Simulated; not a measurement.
Results of a calculation; reference values are marked as such.
Sb2+, configuration [Kr] 4d10 5s2 5p0.5 4f0.5 (fractional occupations, a model configuration).

Code: a radial shooting solver on a logarithmic mesh with Libxc functionals. Model: scalar-relativistic Kohn-Sham, PBE, spin-unpolarised, spherical densities, finite nucleus; Fermi nuclear charge, rms radius 4.6802 fm.

Energy parts (hartree):
part                        energy
total                  -6480.08935
kinetic                 6777.17216
electron-nucleus      -15634.93202
Hartree                 2547.16797
exchange-correlation    -169.49747

Orbitals (lengths in bohr, moments of r in powers of bohr; <r^-3> diverges for s and p1/2; r(max) is where P^2 peaks):
| orbital | occ. | eigenvalue (hartree) | <r^4> | r(max) | <1/r> | <r^-3> |
|---|---|---|---|---|---|---|
| 1s | 2 | -1114.427 | 3.125e-06 | 0.01835 | 54.32 | - |
| 2s | 2 | -170.2446 | 0.0005398 | 0.1037 | 12.41 | - |
| 2p | 6 | -152.9219 | 0.0003889 | 0.08305 | 11.92 | 5036 |
| 3s | 2 | -34.00005 | 0.02377 | 0.2999 | 4.423 | - |
| 3p | 6 | -28.35241 | 0.02508 | 0.2934 | 4.209 | 942.8 |
| 3d | 10 | -19.73356 | 0.02250 | 0.2443 | 3.977 | 129.8 |
| 4s | 2 | -6.23925 | 0.7407 | 0.7227 | 1.758 | - |
| 4p | 6 | -4.51008 | 1.055 | 0.7623 | 1.601 | 174.6 |
| 4d | 10 | -1.99636 | 2.675 | 0.8463 | 1.300 | 17.10 |
| 5s | 2 | -1.15074 | 34.09 | 1.830 | 0.6276 | - |
| 5p | 0.5 | -0.79839 | 70.40 | 2.138 | 0.5216 | 18.82 |
| 6s | 0 | -0.40120 | 884.7 | 4.433 | 0.2711 | - |
| 5d | 0 | -0.39223 | 400.9 | 3.189 | 0.3379 | 1.112 |
| 6p | 0 | -0.31073 | 1752 | 5.361 | 0.2287 | 4.167 |
| 4f | 0.5 | -0.21081 | 1950 | 4.828 | 0.2260 | 0.04173 |

The highest occupied level is 4f at -5.737 eV. The configuration is held as typed, so some empty levels lie below it. Summed over all electrons, <r^2> = 51.12 bohr^2, which gives a Langevin (diamagnetic) susceptibility term of -40.5 x 10^-6 cm^3/mol. The density falls to 0.001 e/bohr^3 at r = 3.94 bohr.

The run behind this took 0.21 s (wall time) on one thread (processor not recorded).
